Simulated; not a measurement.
Results of a calculation; reference values are marked as such.
Species: Yb3+. Configuration: [Xe] 4f11 5d2 (not the ground configuration). Code: a radial shooting solver on a logarithmic mesh with Libxc functionals. Model: scalar-relativistic Kohn-Sham, OLYP, spin-polarised, spherical densities, point nucleus; open shells are filled with parallel spins first (spin-orbit coupling, left out, can overturn this in heavy ions).

Local quantities along the radius. ELF = 1/(1 + alpha^2) is the electron localisation function; alpha = (tau - tau_W)/tau_unif compares the Pauli kinetic energy density with that of the uniform gas (summed over spins). tau is taken from the large components.

```
   r/bohr * ELF (the largest magnitude, 0.999, reaches the edge; | marks zero)
 0.001973 |                                                      *
 0.002632 |                                                      *
  0.00351 |                                                      *
 0.004681 |                                                      *
 0.006244 |                                                      *
 0.008395 |                                                     *
   0.0112 |                                                    *
  0.01493 |                                              *
  0.01992 |                               *
  0.02657 |                  *
  0.03572 |                      *
  0.04764 |                                    *
  0.06354 |                                        *
  0.08474 |                            *
    0.113 |                  *
    0.152 |                                 *
   0.2027 |                                      *
   0.2703 |                 *
   0.3605 |                     *
   0.4809 |                                      *
   0.6414 |                              *
   0.8623 |                 *
     1.15 |                            *
    1.534 |                                 *
    2.046 |                  *
    2.729 |    *
    3.669 |*
    4.893 *
    6.526 *
```

On this mesh the ELF has minima near r = 0.031, 0.11, 0.31, 0.86 bohr, which separate the shells, and maxima near 0.064 (0.74), 0.18 (0.72), 0.48 (0.71), 1.3 (0.62).

Time and hardware: the run behind this took 0.39 s of wall time on one thread (processor not recorded).
